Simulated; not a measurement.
Interaction energy ladder

The pair of SiH$_{4}$ (SMILES [SiH4], atoms 1–5) and CH$_{3}$NO (SMILES NC=O, atoms 6–11), both closed shells, in one local arrangement (a lower one may exist), relaxed at PBE0-D4/def2-TZVP:

Si1  (-0.085, 0.190, -1.936)
H2  (0.660, -1.096, -1.898)
H3  (-0.319, 0.566, -3.355)
H4  (0.706, 1.247, -1.261)
H5  (-1.392, 0.018, -1.253)
N6  (0.533, -0.618, 1.388)
C7  (-0.372, 0.296, 1.806)
O8  (-0.138, 1.465, 1.984)
H9  (1.491, -0.337, 1.259)
H10  (0.292, -1.589, 1.308)
H11  (-1.376, -0.144, 1.958)
(Å)

Basis: def2-TZVPPD, with def2-QZVPPD for the basis limit; cores frozen in the correlated methods. B3LYP uses VWN-RPA correlation. Extrapolation: Hartree–Fock as exp(−7.88 √X), correlation as X^−2.97. Interaction energies count from these two fragments, frozen as in the pair, with the counterpoise correction; negative means bound.

Q: What is the interaction energy by CCSD(T) at an estimated basis limit (MP2 extrapolated from triple and quadruple zeta, plus CCSD(T) − MP2 in triple zeta)? (Judge from chemistry; the value comes from the calculation.)

A: The calculation gives: -1.47 kcal/mol. Hartree–Fock alone gives 0.85 kcal/mol at the basis limit, so without correlation the pair would not bind at this distance. It counts from the two fragments frozen as in the pair.

The same quantity by other methods in triple zeta, and each one's difference from that estimate:
```tsv
method	E_int (kcal/mol)	difference
PBE-D4	-1.61	-0.15
revPBE-D4	-1.37	0.09
BLYP-D4	-1.25	0.22
r2SCAN-D4	-1.51	-0.04
B97M-V	-1.44	0.03
PBE0-D4	-1.53	-0.07
B3LYP-D4	-1.41	0.06
HSE06-D4	-1.51	-0.04
wB97X-V	-1.47	-0.01
wB97M-V	-1.51	-0.04
B2PLYP	-0.17	1.30
HF	0.86	2.33
MP2	-1.24	0.22
CCSD	-0.92	0.55
CCSD(T)	-1.25	0.22
```
Differences are method less estimate.

Q: Which atoms make the shortest contact between the fragments?

A: H4 and H9, 3.08 Å apart.

Basis-set superposition shift (counterpoise-corrected less uncorrected): CCSD(T) 0.45; MP2 0.46; HF 0.09; PBE0-D4 0.09; wB97M-V 0.11 kcal/mol.

No T1 diagnostic of these runs exceeds 0.017.

For scale, one of the runs: CCSD(T)/def2-TZVPPD, 281 basis functions, launched by `dft run in.yaml --threads 4 --pin off --events-out ev --progress --plain --max-ram 9574MiB`. Hardware: 4 CPU threads of an Intel Xeon Platinum 8488C, shared host. Wall time 110 s; peak host memory 8.1 GiB.
